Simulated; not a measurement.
The numbers below are computed, except where a source is named.
Ionisation ladder of caesium, from Cs I to Cs XXII. Each ion is in the ground configuration listed by NIST, and IE = E(next ion) - E(this ion). Level of theory: scalar-relativistic Kohn-Sham, exchange-only LDA, spin-polarised, spherical densities, point nucleus; open shells are filled with parallel spins first (spin-orbit coupling, left out, can overturn this in heavy ions) (a radial shooting solver on a logarithmic mesh with Libxc functionals).

[
 {"species": "Cs I", "configuration": "[Xe] 6s1", "E (hartree)": "-7775.5559", "IE, Delta-SCF (eV)": "3.612", "-e(HOMO) (eV)": "1.963", "HOMO": "6s up", "<r> HOMO (bohr)": "5.75", "IE, NIST (eV)": "3.894", "kind": "exp.", "error (eV)": "-0.282"},
 {"species": "Cs II", "configuration": "[Xe]", "E (hartree)": "-7775.4232", "IE, Delta-SCF (eV)": "22.220", "-e(HOMO) (eV)": "17.480", "HOMO": "5p", "<r> HOMO (bohr)": "2.08", "IE, NIST (eV)": "23.157", "kind": "exp.", "error (eV)": "-0.937"},
 {"species": "Cs III", "configuration": "[Kr] 4d10 5s2 5p5", "E (hartree)": "-7774.6066", "IE, Delta-SCF (eV)": "32.096", "-e(HOMO) (eV)": "27.080", "HOMO": "5p down", "<r> HOMO (bohr)": "2.00", "IE, NIST (eV)": "33.195", "kind": "semi-emp.", "error (eV)": "-1.099"},
 {"species": "Cs IV", "configuration": "[Kr] 4d10 5s2 5p4", "E (hartree)": "-7773.4271", "IE, Delta-SCF (eV)": "42.350", "-e(HOMO) (eV)": "37.198", "HOMO": "5p down", "<r> HOMO (bohr)": "1.93", "IE, NIST (eV)": "43", "kind": "theory", "error (eV)": "-0.650"},
 {"species": "Cs V", "configuration": "[Kr] 4d10 5s2 5p3", "E (hartree)": "-7771.8708", "IE, Delta-SCF (eV)": "56.883", "-e(HOMO) (eV)": "51.109", "HOMO": "5p up", "<r> HOMO (bohr)": "1.86", "IE, NIST (eV)": "56", "kind": "theory", "error (eV)": "+0.883"},
 {"species": "Cs VI", "configuration": "[Kr] 4d10 5s2 5p2", "E (hartree)": "-7769.7804", "IE, Delta-SCF (eV)": "68.693", "-e(HOMO) (eV)": "62.756", "HOMO": "5p up", "<r> HOMO (bohr)": "1.80", "IE, NIST (eV)": "69", "kind": "theory", "error (eV)": "-0.407"},
 {"species": "Cs VII", "configuration": "[Kr] 4d10 5s2 5p1", "E (hartree)": "-7767.2560", "IE, Delta-SCF (eV)": "80.708", "-e(HOMO) (eV)": "74.710", "HOMO": "5p up", "<r> HOMO (bohr)": "1.75", "IE, NIST (eV)": "83", "kind": "theory", "error (eV)": "-2.192"},
 {"species": "Cs VIII", "configuration": "[Kr] 4d10 5s2", "E (hartree)": "-7764.2900", "IE, Delta-SCF (eV)": "110.28", "-e(HOMO) (eV)": "103.72", "HOMO": "5s", "<r> HOMO (bohr)": "1.55", "IE, NIST (eV)": "110", "kind": "semi-emp.", "error (eV)": "+0.2"},
 {"species": "Cs IX", "configuration": "[Kr] 4d10 5s1", "E (hartree)": "-7760.2372", "IE, Delta-SCF (eV)": "125.90", "-e(HOMO) (eV)": "119.12", "HOMO": "5s up", "<r> HOMO (bohr)": "1.52", "IE, NIST (eV)": "125.6", "kind": "semi-emp.", "error (eV)": "+0.3"},
 {"species": "Cs X", "configuration": "[Kr] 4d10", "E (hartree)": "-7755.6103", "IE, Delta-SCF (eV)": "208.39", "-e(HOMO) (eV)": "195.76", "HOMO": "4d", "<r> HOMO (bohr)": "0.813", "IE, NIST (eV)": "213", "kind": "exp.", "error (eV)": "-4.9"},
 {"species": "Cs XI", "configuration": "[Kr] 4d9", "E (hartree)": "-7747.9522", "IE, Delta-SCF (eV)": "234.23", "-e(HOMO) (eV)": "221.26", "HOMO": "4d down", "<r> HOMO (bohr)": "0.798", "IE, NIST (eV)": "233", "kind": "theory", "error (eV)": "+1.2"},
 {"species": "Cs XII", "configuration": "[Kr] 4d8", "E (hartree)": "-7739.3444", "IE, Delta-SCF (eV)": "260.74", "-e(HOMO) (eV)": "247.45", "HOMO": "4d down", "<r> HOMO (bohr)": "0.784", "IE, NIST (eV)": "261", "kind": "theory", "error (eV)": "-0.3"},
 {"species": "Cs XIII", "configuration": "[Kr] 4d7", "E (hartree)": "-7729.7623", "IE, Delta-SCF (eV)": "287.86", "-e(HOMO) (eV)": "274.29", "HOMO": "4d down", "<r> HOMO (bohr)": "0.770", "IE, NIST (eV)": "289", "kind": "theory", "error (eV)": "-1.1"},
 {"species": "Cs XIV", "configuration": "[Kr] 4d6", "E (hartree)": "-7719.1836", "IE, Delta-SCF (eV)": "315.52", "-e(HOMO) (eV)": "301.70", "HOMO": "4d down", "<r> HOMO (bohr)": "0.758", "IE, NIST (eV)": "316", "kind": "theory", "error (eV)": "-0.5"},
 {"species": "Cs XV", "configuration": "[Kr] 4d5", "E (hartree)": "-7707.5883", "IE, Delta-SCF (eV)": "352.06", "-e(HOMO) (eV)": "337.50", "HOMO": "4d up", "<r> HOMO (bohr)": "0.743", "IE, NIST (eV)": "352", "kind": "theory", "error (eV)": "+0.1"},
 {"species": "Cs XVI", "configuration": "[Kr] 4d4", "E (hartree)": "-7694.6503", "IE, Delta-SCF (eV)": "381.77", "-e(HOMO) (eV)": "366.92", "HOMO": "4d up", "<r> HOMO (bohr)": "0.732", "IE, NIST (eV)": "382", "kind": "theory", "error (eV)": "-0.2"},
 {"species": "Cs XVII", "configuration": "[Kr] 4d3", "E (hartree)": "-7680.6204", "IE, Delta-SCF (eV)": "412.06", "-e(HOMO) (eV)": "396.94", "HOMO": "4d up", "<r> HOMO (bohr)": "0.721", "IE, NIST (eV)": "413", "kind": "theory", "error (eV)": "-0.9"},
 {"species": "Cs XVIII", "configuration": "[Kr] 4d2", "E (hartree)": "-7665.4773", "IE, Delta-SCF (eV)": "442.89", "-e(HOMO) (eV)": "427.51", "HOMO": "4d up", "<r> HOMO (bohr)": "0.710", "IE, NIST (eV)": "445", "kind": "theory", "error (eV)": "-2.1"},
 {"species": "Cs XIX", "configuration": "[Kr] 4d1", "E (hartree)": "-7649.2014", "IE, Delta-SCF (eV)": "474.19", "-e(HOMO) (eV)": "458.59", "HOMO": "4d up", "<r> HOMO (bohr)": "0.700", "IE, NIST (eV)": "476", "kind": "theory", "error (eV)": "-1.8"},
 {"species": "Cs XX", "configuration": "[Kr]", "E (hartree)": "-7631.7751", "IE, Delta-SCF (eV)": "601.32", "-e(HOMO) (eV)": "585.13", "HOMO": "4p", "<r> HOMO (bohr)": "0.665", "IE, NIST (eV)": "597", "kind": "theory", "error (eV)": "+4.3"},
 {"species": "Cs XXI", "configuration": "[Ar] 3d10 4s2 4p5", "E (hartree)": "-7609.6771", "IE, Delta-SCF (eV)": "634.17", "-e(HOMO) (eV)": "617.98", "HOMO": "4p down", "<r> HOMO (bohr)": "0.659", "IE, NIST (eV)": "629", "kind": "theory", "error (eV)": "+5.2"},
 {"species": "Cs XXII", "configuration": "[Ar] 3d10 4s2 4p4", "E (hartree)": "-7586.3717", "IE, Delta-SCF (eV)": "666.79", "-e(HOMO) (eV)": "650.80", "HOMO": "4p down", "<r> HOMO (bohr)": "0.652", "IE, NIST (eV)": "666", "kind": "theory", "error (eV)": "+0.8"}
]

Reference values: NIST Atomic Spectra Database (exp. = measured, semi-emp. = semi-empirical, theory = theoretical value adopted there). Errors are taken from the NIST values before rounding. The ionisation energy per charge of the ion left behind rises most, in proportion, at Cs II ([Xe]), from 3.612 to 11.110 eV. Against the entries that are not theoretical the mean signed error is -2.8 % and the largest -7.2 %. Open shells are spherical and high-spin; term and fine-structure splittings are not resolved. Spin-orbit splitting is averaged out at the scalar-relativistic level.

Timing: 23 timed runs behind this needed 0.18 to 0.29 s of wall time each (median 0.22 s), on one thread (processor not recorded).
